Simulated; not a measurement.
Valence configurations of Lv I (all share [Rn]). All-electron calculation, Dirac Kohn-Sham, LDA (Slater exchange, Perdew-Wang correlation), spin-unpolarised, spherical densities, finite nucleus; open shells fill j = l - 1/2 first; Fermi nuclear charge, rms radius 6.12 fm (estimated from 0.836 A^(1/3) + 0.57 fm). Program: a radial shooting solver on a logarithmic mesh with Libxc functionals. Energies are relative to 5f14 6d10 7s2 7p4; eigenvalues in eV.

valence,E (eV),e(5f5/2),e(5f7/2),e(6d3/2),e(6d5/2),e(7p1/2)
5f14 6d10 7s2 7p4,0.000,-127.09,-118.54,-28.167,-22.580,-9.960
5f14 6d10 7s1 7p5,16.972,-129.80,-121.26,-30.598,-24.930,-11.452
5f14 6d9 7s2 7p5,20.113,-132.01,-123.46,-32.000,-26.201,-11.855
5f14 6d10 7s0.5 7p5.5,25.814,-131.11,-122.56,-31.752,-26.045,-12.149
5f14 6d9 7s1 7p6,38.546,-134.61,-126.05,-34.285,-28.406,-13.232
5f13.5 6d10 7s2 7p4.5,58.793,-133.38,-124.75,-30.908,-25.064,-11.017
5f13 6d10 7s2 7p5,120.45,-139.70,-130.98,-33.653,-27.553,-12.058
5f13 6d10 7s1.5 7p5.5,129.74,-141.03,-132.30,-34.828,-28.690,-12.771
5f12.5 6d10 7s2 7p5.5,184.99,-146.06,-137.24,-36.404,-30.050,-13.089
5f12 6d10 7s2 7p6,252.43,-152.44,-143.53,-39.163,-32.555,-14.110

A standard periodic table (an extrapolation for this element) lists [Rn] 5f14 6d10 7s2 7p4 as the ground configuration; this level of theory agrees among the configurations tried. The energies are those of spherical spin-averaged densities, not of single terms.

Run times: 10 timed runs behind this took 0.27 to 0.28 s of wall time each (median 0.27 s), on one thread (processor not recorded).
